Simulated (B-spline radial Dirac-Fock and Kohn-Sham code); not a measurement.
## L2 emission of Md⁺

System: the Md⁺ ion, configuration [Rn] 5f13 6d1 (an excited configuration).

These are calculated numbers from a radial finite-basis atomic code; the model is a relativistic independent-particle model: LDA orbitals of the hole state, radiative multipoles to third order, Auger rates from the Coulomb interaction with a continuum orbital, Dirac-Fock energies.

```csv
line,multipole,energy (eV),rate (s⁻¹),share (%)
L2-M1,E1,19991.6,2.20e+14,2.14
L2-M3,E2,21875.5,1.33e+13,0.130
L2-M4,E1,22546.5,7.64e+15,74.5
L2-N1,E1,25408.1,6.23e+13,0.607
L2-N3,E2,26009.4,4.31e+12,0.0420
L2-N4,E1,26328.2,1.86e+15,18.1
L2-N6,E2,–,1.47e+13,0.143
L2-O1,E1,26962.8,1.75e+13,0.171
L2-O4,E1,27277.4,4.13e+14,4.03
L2-P1,E1,27372.0,3.51e+12,0.0342
L2-P4,E1,27439.6,2.61e+12,0.0254
```

The listed lines hold 99.9 % of the radiative rate. A dash stands for an energy that rests on an unreliable hole state. The radiative width is 6.75 eV in the length form and 6.93 eV in the velocity form; the two differ because the transition energies are not eigenvalue differences of the potential that gave the orbitals.
